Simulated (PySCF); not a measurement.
BrZn, doublet (typed; the unrestricted solution is spin-contaminated), at a GFN2-xTB geometry (such geometries of metal compounds can be far from the true shape) (the spin is typed, not shown lowest). Base run: B3LYP/STO-3G in PySCF.

Geometry (Å):
```xyz
2

Zn     0.0000     0.0000    -1.3153
Br     0.0000     0.0000     1.1274
```
Charge 0, spin multiplicity 2.
Orbitals are unrestricted.
All else is at PySCF's defaults.
Base energy -4304.64975 Eh.

Each row names what was changed in the base input (with any setting that the change needs).

| change | ΔE vs base (kcal/mol) | <S^2> | SCF cycles | outcome |
|---|---|---|---|---|
| base | 0.000 | 1.751 | 47 | converged |
| charge = -1; multiplicity = 1 | - | - | 50 | not converged |
| charge = 0; multiplicity = 4 | -1.19 | 3.753 | 41 | converged |
| charge = 1; multiplicity = 1 | 182.2 | 0.000 | 24 | converged |
| charge = 1; multiplicity = 3 | ___ | ___ | 24 | converged |
| charge = 0; multiplicity = 6 | 65.2 | 8.750 | 45 | converged |
| charge = 2; multiplicity = 2 | 486.8 | 1.736 | 32 | converged |
| reference = restricted open-shell | - | - | 50 | not converged |

**Question.** Fill in the missing entries.

**Answer.** 
- charge = 1; multiplicity = 3, ΔE vs base (kcal/mol): 130.0
- charge = 1; multiplicity = 3, <S^2>: 2.002

Open shells are given as the SCF converged; they aren't shown to be the lowest states, and a large step between rows can be another state.

All states are at the same geometry, so the differences are vertical. Another spin state of an ion may lie lower. Anions depend strongly on diffuse functions, and one that lies above the neutral species isn't bound at this level. A row whose <S^2> is well above S(S+1) is a mixture of spin states.
